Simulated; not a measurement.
Lr CI, configuration [He] 2s1 (the NIST ground configuration).

Method: non-relativistic Kohn-Sham, LDA (Slater exchange, Perdew-Wang correlation), spin-unpolarised, spherical densities, point nucleus; relativity is left out, which matters for an element this heavy; without spin polarisation the odd electron is poorly described; computed with a radial shooting solver on a logarithmic mesh with Libxc functionals.

Energy parts (eV):
part                      energy
total                 -321631.16
kinetic                321620.83
electron-nucleus      -646380.95
Hartree                  4858.55
exchange-correlation    -1729.59

Orbitals (lengths in bohr, moments of r in powers of bohr):
orbital  occ.  eigenvalue (eV)       <r^4>      <r>      <r^2>
1s          2        -141290.9   2.045e-07  0.01463  0.0002856
2s          1        -34763.97  0.00002694  0.05898   0.004059

The highest occupied level is 2s at -34764 eV. The electron density at the nucleus is 7.325e+05 e/bohr^3.

Cost: the run behind this needed 0.02 s of wall time on one thread (processor not recorded).
